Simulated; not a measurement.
`C=[C]([AlH2])[SiH2]O` + `CO[SiH2]S` → `CO[SiH2]S[SiH2]O` + `C=[CH][AlH2]`  (ligand exchange at the Si–C bond)

Gas-phase electronic energies from the program, PBE0-D4/def2-TZVP geometries. CCSD(T)/CBS is the MP2 limit (def2-TZVPP, def2-QZVPP) plus CCSD(T) − MP2 in def2-TZVPP, frozen cores. This one scheme is used for every species. DFT in def2-TZVPP. B3LYP here is the variant with VWN-RPA as its local correlation; programs differ in this. Each species was taken in one conformer, which may not be the lowest.

```csv
level,ΔE (kJ/mol)
PBE-D4,-80.5
PBE0-D4,-79.4
B3LYP-D4,-77.4
ωB97M-V,-77.6
B2PLYP,-73.0
CCSD(T)/def2-TZVPP,-74.3
MP2/def2-QZVPP,-79.0
SCS-MP2/def2-QZVPP,-74.4
```

**Question.** What does CCSD(T)/CBS give? (Estimate.)

**Answer.** The program gave: -76.6 kJ/mol. The listed levels differ from it by -3.9, -2.8, -0.8, -1.0, 3.6, 2.3, -2.4, 2.2 kJ/mol.

Largest T1 diagnostic among the species: 0.012.

In def2-TZVPP, CCSD(T) changes the Hartree–Fock value by −10.7 kJ/mol (the triples alone add −2.9 kJ/mol) and MP2 changes it by −14.5 kJ/mol. The D4 term adds −8.1 kJ/mol with B3LYP and −4.5 kJ/mol with PBE0; it sums over pairs of atoms, weighted by their polarisabilities, and B3LYP, whose exchange is more repulsive, gets the larger term.

CCSD(T)/CBS has its own doubt, a few kJ/mol and more with outer-core shells, so smaller differences from it don't rank the levels.

Wall-clock times of runs on species here (8 to 14 atoms): PBE-D4/def2-TZVPP single point (4 runs), 2.4 to 3.3 s each on 2 to 4 threads, plus one NVIDIA H100 GPU for one of the runs; PBE0-D4/def2-TZVP vibrational analysis (3 runs), 42 s to 2.9 min each on 2 to 4 threads, plus one NVIDIA H100 GPU for one of the runs. The processor was AMD EPYC 7R13 (where recorded). Some hosts and some GPUs were shared with other jobs. The program was a development build.
